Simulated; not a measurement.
All-electron atom: Bk75+ in [Ar] 3d4 (the NIST ground configuration). Calculated with a radial shooting solver on a logarithmic mesh with Libxc functionals: non-relativistic Kohn-Sham, TPSS, spin-polarised, spherical densities, point nucleus; open shells are filled with parallel spins first (spin-orbit coupling, left out, can overturn this in heavy ions); meta-GGA in the generalised Kohn-Sham scheme; relativity is left out, which matters for an element this heavy.

Normalised radial functions P(r) = r R(r), r in bohr:

r	2p up	3d up
0.001106	0.0202	0.0001
0.001237	0.0251	0.0001
0.001373	0.0307	0.0001
0.001535	0.0382	0.0002
0.001717	0.0473	0.0003
0.001905	0.0577	0.0004
0.002131	0.0714	0.0005
0.002365	0.0870	0.0007
0.002645	0.1073	0.0010
0.002958	0.1323	0.0014
0.003283	0.1603	0.0019
0.003672	0.1968	0.0026
0.004074	0.2377	0.0036
0.004557	0.2905	0.0049
0.005097	0.3541	0.0068
0.005656	0.4244	0.0091
0.006326	0.5142	0.0124
0.007019	0.6123	0.0166
0.007851	0.7360	0.0226
0.008781	0.8807	0.0307
0.009744	1.0354	0.0407
0.0109	1.2258	0.0549
0.01209	1.4255	0.0722
0.01353	1.6656	0.0966
0.01513	1.9306	0.1286
0.01679	2.1968	0.1668
0.01878	2.5009	0.2194
0.021	2.8162	0.2865
0.0233	3.1104	0.3645
0.02607	3.4169	0.4684
0.02892	3.6788	0.5863
0.03235	3.9200	0.7388
0.03618	4.1004	0.9200
0.04015	4.1974	1.1147
0.04491	4.2106	1.3515
0.04983	4.1283	1.5931
0.05574	3.9335	1.8696
0.06234	3.6328	2.1516
0.06917	3.2713	2.4043
0.07737	2.8158	2.6477
0.08585	2.3583	2.8279
0.09603	1.8616	2.9509
0.1074	1.3943	2.9804
0.1192	1.0119	2.9119
0.1333	0.6730	2.7317
0.1479	0.4322	2.4735
0.1654	0.2483	2.1196
0.1851	0.1305	1.7194
0.2053	0.0657	1.3401
0.2297	0.0282	0.9591
0.2548	0.0115	0.6569
0.285	0.0038	0.4030
0.3188	0.0011	0.2250
0.3538	0.0003	0.1191
0.3957	0.0001	0.0536
0.4391	0.0000	0.0227
0.4911	0.0000	0.0078

2p up: eigenvalue -24902 eV, 0 radial nodes, <r> = 0.0545 bohr, 90 % of the charge inside 0.0876 bohr. 3d up: eigenvalue -9556.1 eV, 0 radial nodes, <r> = 0.124 bohr, 90 % of the charge inside 0.188 bohr.

The calculation behind this took 0.11 s of wall time on one thread (processor not recorded).
